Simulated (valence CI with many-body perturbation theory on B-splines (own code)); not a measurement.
Sg⁵⁵⁺: calculated level list

Computed by configuration interaction combined with many-body perturbation theory (CI+MBPT): five valence electrons over a frozen Dirac-Fock core [Kr] 4d10, a basis of 7 s, 7 p, 7 d, 7 f, 4 g, 2 h functions for each j, with the one-electron correlation potential Σ1, the two-electron term Σ2, the three-electron term Σ3, Breit, model QED; selected CI, second order for the rest, scaled by the run's own slope (own B-spline code, finite nucleus).

The last digits are not significant, and no measured levels were compared; by estimate large intervals hold to a few tenths of a per cent, small ones and those within an open d or f shell to about a per cent. Among the levels kept, up to 920 cm⁻¹ of a level comes from second order outside the variational space, and about a tenth of that is noise between levels of different J, which matters for small intervals. Only levels of the ground parity were solved; by the run's estimate the other parity begins above the list, which can be wrong where configurations are misplaced. The start configuration was taken from a lighter ion of the sequence.

Levels 46 to 90 of 193, with energies above the lowest level, (4f5/2^5) J=5/2. "Leading %" is the weight of the configuration and term that name the level; weights of strongly mixed levels are sums over their largest components and can fall short. In the jj column 3d3/2^4 stands for four electrons in 3d with j = 3/2.

| No. | Configuration | Term | J | E (cm⁻¹) | Leading % | Second component | Leading jj | g |
| --- | --- | --- | --- | --- | --- | --- | --- | --- |
| 46 | 4f5 | 2H° | 11/2 | 603820 | 38 | 25 % 4f5 4H° | 4f5/2^3 4f7/2^2 (96 %) | 1.059 |
| 47 | 4f5 | 2G° | 9/2 | 606410 | 27 | 22 % 4f5 4F° | 4f5/2^3 4f7/2^2 (91 %) | 1.031 |
| 48 | 4f5 | 2D° | 5/2 | 608680 | 36 | 26 % 4f5 4F° | 4f5/2^3 4f7/2^2 (97 %) | 1.201 |
| 49 | 4f5 | 4G° | 7/2 | 608940 | 26 | 24 % 4f5 2F° | 4f5/2^3 4f7/2^2 (93 %) | 1.115 |
| 50 | 4f5 | 2I° | 13/2 | 610530 | 29 | 25 % 4f5 2K° | 4f5/2^3 4f7/2^2 (96 %) | 1.042 |
| 51 | 4f5 | 4P° | 1/2 | 639910 | 48 | 37 % 4f5 4D° | 4f5/2^3 4f7/2^2 (98 %) | 1.369 |
| 52 | 4f5 | 4F° | 3/2 | 646200 | 30 | 29 % 4f5 4D° | 4f5/2^3 4f7/2^2 (93 %) | 1.048 |
| 53 | 4f5 | 4I° | 9/2 | 652970 | 22 | 18 % 4f5 2H° | 4f5/2^3 4f7/2^2 (91 %) | 1.005 |
| 54 | 4f5 | 6P° | 7/2 | 656420 | 35 | 21 % 4f5 2G° | 4f5/2^3 4f7/2^2 (86 %) | 1.226 |
| 55 | 4f5 | 4I° | 13/2 | 660410 | 28 | 21 % 4f5 4H° | 4f5/2^3 4f7/2^2 (92 %) | 1.087 |
| 56 | 4f5 | 2L° | 17/2 | 676800 | 38 | 36 % 4f5 4K° | 4f5/2^3 4f7/2^2 (93 %) | 1.065 |
| 57 | 4f5 | 2H° | 11/2 | 679280 | 28 | 22 % 4f5 2I° | 4f5/2^3 4f7/2^2 (86 %) | 1.087 |
| 58 | 4f5 | 2H° | 9/2 | 692330 | 32 | 24 % 4f5 2G° | 4f5/2^3 4f7/2^2 (93 %) | 0.998 |
| 59 | 4f5 | 2K° | 15/2 | 704900 | 30 | 26 % 4f5 4I° | 4f5/2^3 4f7/2^2 (80 %) | 1.091 |
| 60 | 4f5 | 2I° | 13/2 | 717710 | 41 | 26 % 4f5 2K° | 4f5/2^3 4f7/2^2 (84 %) | 1.058 |
| 61 | 4f5 | 2H° | 11/2 | 719770 | 33 | 27 % 4f5 4H° | 4f5/2^3 4f7/2^2 (90 %) | 1.096 |
| 62 | 4f5 | 4D° | 5/2 | 720170 | 33 | 18 % 4f5 2F° | 4f5/2^3 4f7/2^2 (86 %) | 1.172 |
| 63 | 4f5 | 2F° | 7/2 | 721990 | 36 | 23 % 4f5 4F° | 4f5/2^3 4f7/2^2 (86 %) | 1.124 |
| 64 | 4f5 | 4F° | 9/2 | 722680 | 28 | 23 % 4f5 4G° | 4f5/2^3 4f7/2^2 (93 %) | 1.130 |
| 65 | 4f5 | 4I° | 11/2 | 731820 | 33 | 27 % 4f5 6H° | 4f5/2^2 4f7/2^3 (84 %) | 1.061 |
| 66 | 4f5 | 6H° | 15/2 | 731870 | 32 | 21 % 4f5 4M° | 4f5/2^2 4f7/2^3 (87 %) | 1.079 |
| 67 | 4f5 | 4F° | 5/2 | 732270 | 35 | 22 % 4f5 2F° | 4f5/2^3 4f7/2^2 (86 %) | 1.015 |
| 68 | 4f5 | 6H° | 13/2 | 740780 | 32 | 24 % 4f5 2K° | 4f5/2^2 4f7/2^3 (80 %) | 1.056 |
| 69 | 4f5 | 2P° | 3/2 | 743380 | 29 | 25 % 4f5 4D° | 4f5/2^3 4f7/2^2 (81 %) | 1.276 |
| 70 | 4f5 | 6F° | 7/2 | 750470 | 26 | 24 % 4f5 4H° | 4f5/2^2 4f7/2^3 (92 %) | 1.032 |
| 71 | 4f5 | 4F° | 5/2 | 751730 | 35 | 29 % 4f5 4G° | 4f5/2^2 4f7/2^3 (94 %) | 0.915 |
| 72 | 4f5 | 4K° | 17/2 | 758410 | 42 | 35 % 4f5 4M° | 4f5/2^2 4f7/2^3 (97 %) | 1.065 |
| 73 | 4f5 | 4G° | 9/2 | 758450 | 23 | 18 % 4f5 2G° | 4f5/2^2 4f7/2^3 (90 %) | 1.128 |
| 74 | 4f5 | 4D° | 1/2 | 761630 | 43 | 37 % 4f5 2P° | 4f5/2^3 4f7/2^2 (80 %) | 0.737 |
| 75 | 4f5 | 4M° | 19/2 | 761820 | 63 | 24 % 4f5 2M° | 4f5/2^2 4f7/2^3 (98 %) | 1.040 |
| 76 | 4f5 | 4D° | 3/2 | 769550 | 37 | 25 % 4f5 6F° | 4f5/2^2 4f7/2^3 (88 %) | 1.090 |
| 77 | 4f5 | 2F° | 7/2 | 773880 | 30 | 29 % 4f5 2G° | 4f5/2^3 4f7/2^2 (77 %) | 1.033 |
| 78 | 4f5 | 4K° | 15/2 | 776980 | 52 | 21 % 4f5 4L° | 4f5/2^2 4f7/2^3 (96 %) | 1.044 |
| 79 | 4f5 | 4M° | 21/2 | 777120 | 51 | 47 % 4f5 2O° | 4f5/2^2 4f7/2^3 (97 %) | 1.045 |
| 80 | 4f5 | 4I° | 9/2 | 777240 | 26 | 26 % 4f5 4G° | 4f5/2^2 4f7/2^3 (94 %) | 1.049 |
| 81 | 4f5 | 4L° | 19/2 | 780530 | 50 | 34 % 4f5 2N° | 4f5/2^2 4f7/2^3 (99 %) | 1.062 |
| 82 | 4f5 | 4P° | 1/2 | 780920 | 65 | 22 % 4f5 4D° | 4f5/2^2 4f7/2^3 (95 %) | 1.667 |
| 83 | 4f5 | 6F° | 11/2 | 789980 | 28 | 17 % 4f5 2H° | 4f5/2^2 4f7/2^3 (86 %) | 1.160 |
| 84 | 4f5 | 2H° | 9/2 | 790910 | 36 | 30 % 4f5 2G° | 4f5/2^3 4f7/2^2 (77 %) | 1.031 |
| 85 | 4f5 | 2M° | 17/2 | 795350 | 41 | 36 % 4f5 2L° | 4f5/2^2 4f7/2^3 (97 %) | 1.010 |
| 86 | 4f5 | 4H° | 13/2 | 796320 | 38 | 36 % 4f5 2K° | 4f5/2^2 4f7/2^3 (96 %) | 1.062 |
| 87 | 4f5 | 4G° | 5/2 | 799200 | 22 | 18 % 4f5 2F° | 4f5/2^2 4f7/2^3 (91 %) | 1.002 |
| 88 | 4f5 | 4K° | 11/2 | 800620 | 23 | 20 % 4f5 4H° | 4f5/2^2 4f7/2^3 (95 %) | 1.035 |
| 89 | 4f5 | 4D° | 7/2 | 802630 | 38 | 33 % 4f5 4F° | 4f5/2^2 4f7/2^3 (87 %) | 1.246 |
| 90 | 4f5 | 4H° | 7/2 | 810970 | 29 | 19 % 4f5 4G° | 4f5/2^2 4f7/2^3 (89 %) | 0.957 |

Where two levels of one J and parity lie close, their mixing, g and order are uncertain.

Timing: the calculation behind this took 6 min of wall time on one thread of Intel Xeon at 2.3 GHz. The host was shared with other jobs.
